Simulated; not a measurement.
**Ligand exchange: SiH2(CH3)Cl + InH2F → SiH2(CH3)F + InH2Cl**

Species: SiH2(CH3)Cl ((chlorosilyl)methane), singlet; InH2F `[F][InH2]`, singlet; SiH2(CH3)F, singlet; InH2Cl `[Cl][InH2]`, singlet. The partners trade Cl for F: Si–Cl and In–F bonds give way to Si–F and In–Cl.

Shapes, held fixed at every level: PBE0-D4/def2-TZVP. Programs: an electronic-structure code. The zero-point and thermal change to 298 K, harmonic and unscaled (PBE0-D4/def2-TZVP), is +1.2 kJ/mol.

| level | kind | ΔH(298 K) (kJ/mol) | less CCSD(T)/def2-TZVPP | core time (sum over the molecules) |
| --- | --- | --- | --- | --- |
| SPW92/def2-TZVPP | LDA | -83.5 | +8.8 | 8.9 s |
| r2SCAN-D4/def2-TZVPP | meta-GGA | -85.9 | +6.4 | 26 s |
| B3LYP-D4/def2-TZVPP | global hybrid | -87.3 | +5.0 | 21 s |
| wB97M-V/def2-TZVPP | range-separated hybrid | -88.0 | +4.3 | 56 s |
| MP2/def2-SVP | perturbation theory | -84.5 | +7.8 | – |
| CCSD(T)/def2-SVP | coupled cluster or CI | -86.1 | +6.2 | 7.8 s |
| CCSD(T)/def2-TZVPP | coupled cluster or CI | -92.3 | 0.0 | 2.3 min |

The highest level, CCSD(T)/def2-TZVPP, gives ΔH(298 K) = -92.3 kJ/mol; the levels span -92.3 to -83.5. The column of differences is taken from that level and isn't an error. No measured value is set beside it here. For atoms past krypton def2 sets carry core potentials with scalar relativity. Outer-core shells of In are correlated, in sets that cover them unevenly. CCSD(T)/def2-TZVPP lies outside the range of all other levels here, so it shouldn't be taken on trust. Core time is wall time times threads, on shared x86 and Arm servers, and rough.

Run times: 28 timed runs behind this (inputs of 4 to 8 atoms) took 0.4 to 74 s of wall time each (median 2.3 s), on 2 to 4 threads of AMD EPYC 7R13 or Arm Neoverse V1 (where recorded), plus one NVIDIA H100 GPU for one of the runs. Some hosts and some GPUs were shared with other jobs. The program was a development build.
